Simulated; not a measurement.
Isoelectronic series with 16 electrons, all held in the configuration [Ne] 3s2 3p4, which need not be the ground one along the series. Method: scalar-relativistic Kohn-Sham, PBE, spin-polarised, spherical densities, point nucleus; open shells are filled with parallel spins first (spin-orbit coupling, left out, can overturn this in heavy ions); computed with a radial shooting solver on a logarithmic mesh with Libxc functionals. Total energies (hartree) and mean radii <r> (bohr):

| ion | E (hartree) | 3p down | 3p up |
|---|---|---|---|
| Ta57+ | -12128.4289 | 0.1864 | 0.1862 |
| W58+ | -12503.3257 | 0.1833 | 0.1832 |
| Re59+ | -12885.2168 | 0.1803 | 0.1802 |
| Os60+ | -13274.1962 | 0.1774 | 0.1773 |
| Ir61+ | -13670.3614 | 0.1746 | 0.1745 |
| Pt62+ | -14073.8141 | 0.1719 | 0.1718 |
| Au63+ | -14484.6600 | 0.1692 | 0.1691 |
| Hg64+ | -14903.0091 | 0.1667 | 0.1665 |
| Tl65+ | -15328.9761 | 0.1641 | 0.1640 |
| Pb66+ | -15762.6802 | 0.1617 | 0.1616 |
| Bi67+ | -16204.2462 | 0.1593 | 0.1592 |
| Po68+ | -16653.8041 | 0.1570 | 0.1569 |
| At69+ | -17111.4897 | 0.1547 | 0.1546 |
| Rn70+ | -17577.4448 | 0.1525 | 0.1524 |
| Fr71+ | -18051.8182 | 0.1503 | 0.1502 |
| Ra72+ | -18534.7651 | 0.1482 | 0.1481 |
| Ac73+ | -19026.4486 | 0.1462 | 0.1461 |
| Th74+ | -19527.0395 | 0.1442 | 0.1441 |
| Pa75+ | -20036.7172 | 0.1422 | 0.1421 |

Time and hardware: 19 timed runs behind this needed 0.15 to 0.16 s of wall time each (median 0.16 s), on one thread (processor not recorded).
